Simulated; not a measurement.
Reaction R1 → P1 + P2, each structure at its B3LYP-D3(BJ)/def2-TZVP stationary point, reached from a drawn start (curvature not checked).
R1, Cl3Cr (SMILES [Cl][Cr]([Cl])[Cl]) (charge 0, multiplicity 4):
```
atom    x (Å)    y (Å)    z (Å)
----  -------  -------  -------
Cr    -0.0007  -0.0004  -0.1443
Cl     2.1266  -0.0097   0.0392
Cl    -1.0545   1.8467   0.0462
Cl    -1.0712  -1.8366   0.0590
```
P1, Cl2Cr (SMILES [Cl][Cr][Cl]) (charge 0, multiplicity 5):
```xyz
3

Cr     0.002     0.018    -0.461
Cl     2.069    -0.013     0.238
Cl    -2.070    -0.006     0.223
```
P2: Cl atom, charge 0, multiplicity 2.

P less R. No zero-point or thermal terms; open shells are unrestricted; no spin–orbit coupling. The spin states of the d-block species are the ones drawn and need not be the lowest.

Cores are frozen in the correlated methods.

Run with an electronic-structure code (Gaussian orbitals). All values are computed, each at the level named.

PBE/def2-TZVPP gives 344.1 kJ/mol for the reaction energy.

Q: Predict the shift from PBE, with its sign, for: r2SCAN/def2-TZVPP, B3LYP/def2-TZVPP, wB97M-V/def2-TZVPP, B2PLYP/def2-TZVPP, MP2/def2-QZVPP, CCSD(T)/def2-TZVPP.

A: r2SCAN/def2-TZVPP -25.4; B3LYP/def2-TZVPP -62.0; wB97M-V/def2-TZVPP -70.1; B2PLYP/def2-TZVPP -63.8; MP2/def2-QZVPP -97.5; CCSD(T)/def2-TZVPP -95.1 kJ/mol. 0 of 6 lie above PBE; the widest gap is to MP2/def2-QZVPP.

The program is a code for electronic structure.
